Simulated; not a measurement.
Values are calculated unless marked as measured or tabulated.
Es I, 99 electrons, occupied as [Rn] 5f11 7s1 6d1 (not the ground configuration).

Code: a radial shooting solver on a logarithmic mesh with Libxc functionals. Model: scalar-relativistic Kohn-Sham, PBEsol, spin-unpolarised, spherical densities, point nucleus.

Energy parts (eV):
total: -920370.81
kinetic: 1124300.01
electron-nucleus: -2369037.73
Hartree: 338863.16
exchange-correlation: -14496.25

Orbitals (lengths in bohr, moments of r in powers of bohr):
| orbital | occ. | eigenvalue (eV) | <r^2> | <r^4> |
|---|---|---|---|---|
| 1s | 2 | -139332.2 | 0.0002104 | 1.302e-07 |
| 2s | 2 | -26811.25 | 0.003114 | 0.00001717 |
| 2p | 6 | -21597.93 | 0.002918 | 0.00001708 |
| 3s | 2 | -6923.215 | 0.02000 | 0.0006046 |
| 3p | 6 | -5502.322 | 0.02220 | 0.0007708 |
| 3d | 10 | -4417.917 | 0.01861 | 0.0006018 |
| 4s | 2 | -1835.939 | 0.09087 | 0.01178 |
| 4p | 6 | -1373.916 | 0.1086 | 0.01712 |
| 4d | 10 | -961.0155 | 0.1175 | 0.02106 |
| 4f | 14 | -540.6404 | 0.1117 | 0.02165 |
| 5s | 2 | -419.6761 | 0.3722 | 0.1933 |
| 5p | 6 | -272.0195 | 0.4813 | 0.3294 |
| 5d | 10 | -131.3978 | 0.6523 | 0.6404 |
| 6s | 2 | -58.1811 | 1.820 | 4.808 |
| 6p | 6 | -24.5543 | 3.033 | 14.27 |
| 5f | 11 | -4.5165 | 1.717 | 7.927 |
| 7s | 1 | -4.1370 | 17.41 | 493.1 |
| 7p | 0 | -1.0056 | 49.49 | 4383 |
| 6d | 1 | -0.7534 | 23.57 | 1514 |

The highest occupied level is 6d at -0.753 eV. The configuration is held as typed, so some empty levels lie below it. Summed over all electrons, <r^2> = 95.82 bohr^2, which gives a Langevin (diamagnetic) susceptibility term of -75.9 x 10^-6 cm^3/mol. The density falls to 0.001 e/bohr^3 at r = 4.94 bohr.

The calculation behind this took 0.33 s of wall time on one thread (processor not recorded).
